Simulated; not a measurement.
Final energies of WF4 in kcal/mol relative to the state "triplet", each level at its own relaxed geometry (unnamed code in def2-TZVP with def2 ECPs; open shells unrestricted; singlets unrestricted at PBE, unrestricted at r2SCAN, unrestricted at B3LYP (VWN5), unrestricted at PBE0). Saddle points were followed down their imaginary modes. A few starts can't show that the lowest structure is among them.

A dagger marks a broken-symmetry M_S = 0 solution, which mixes the singlet with higher spin states; where it is the zero, the whole column rests on it.

The multiplicity alone is fixed; the levels may sit in different spatial states of the open shells.

The structure taken as zero, at PBE0/def2-TZVP with def2 ECPs:

```xyz
5

W      0.0914    -0.0003     0.0669
F      0.1236    -0.0026     1.9186
F      1.8664    -0.0030    -0.4613
F     -1.0392     1.2458    -0.7594
F     -1.0422    -1.2400    -0.7647
```
Charge 0, spin multiplicity 3.

```
state                                                                   ends at PBE0 as   PBE  r2SCAN  B3LYP (VWN5)  PBE0
-------  ------------------------------------------------------------------------------  ----  ------  ------------  ----
triplet  bonds of the start, four-coordinate with largest angles of 117° and 117° (C2v)   0.0     0.0           0.0   0.0
singlet  bonds of the start, four-coordinate with largest angles of 119° and 118° (C2v)  6.0†    7.8†          6.4†  7.2†
```

Spin–orbit coupling is left out, which matters for heavy atoms.
singlet at PBE0: With <S²> = 1.00, this M_S = 0 solution mixes singlet and triplet and is not a pure singlet.
